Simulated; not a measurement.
Values are calculated unless marked as measured or tabulated.
All-electron atom: Bk II in [Rn] 5f9 7s1. Level of theory: scalar-relativistic Kohn-Sham, PBE, spin-polarised, spherical densities, finite nucleus; open shells are filled with parallel spins first (spin-orbit coupling, left out, can overturn this in heavy ions); Fermi nuclear charge, rms radius 5.82 fm (estimated from 0.836 A^(1/3) + 0.57 fm) (a radial shooting solver on a logarithmic mesh with Libxc functionals).

Normalised radial functions P(r) = r R(r), r in bohr:

r          6s down
0.0008348   0.0714
0.0009719   0.0782
0.001141    0.0857
0.001338    0.0936
0.001571    0.1017
0.001843    0.1099
0.002163    0.1179
0.002538    0.1254
0.002979    0.1320
0.003468    0.1369
0.004069    0.1400
0.004775    0.1403
0.005604    0.1368
0.006576    0.1285
0.007717    0.1144
0.009056    0.0936
0.01063     0.0652
0.01237     0.0312
0.01452    -0.0114
0.01704    -0.0594
0.01999    -0.1091
0.02346    -0.1555
0.02754    -0.1912
0.03231    -0.2077
0.03792    -0.1964
0.04415    -0.1540
0.0518     -0.0747
0.06079     0.0328
0.07134     0.1502
0.08372     0.2480
0.09825     0.2914
0.1153      0.2512
0.1353      0.1192
0.1575     -0.0678
0.1848     -0.2693
0.2169     -0.3930
0.2545     -0.3666
0.2987     -0.1702
0.3505      0.1385
0.4114      0.4355
0.4827      0.5795
0.562       0.4917
0.6595      0.1695
0.7739     -0.2825
0.9082     -0.7087
1.066      -0.9802
1.251      -1.0452
1.468      -0.9307
1.722      -0.7117
2.005      -0.4828
2.353      -0.2787
2.761      -0.1383
3.24       -0.0583
3.803      -0.0204
4.463      -0.0058
5.237      -0.0013
6.146      -0.0002
7.154      0.0000
8.396      0.0000
9.853      0.0000
11.56      0.0000

6s down: eigenvalue -59.166 eV, 5 radial nodes at r = 0.0139, 0.0581, 0.150, 0.327, 0.702 bohr, <r> = 1.34 bohr, 90 % of the charge inside 1.90 bohr.

Timing: the calculation behind this took 0.47 s on one thread (processor not recorded).
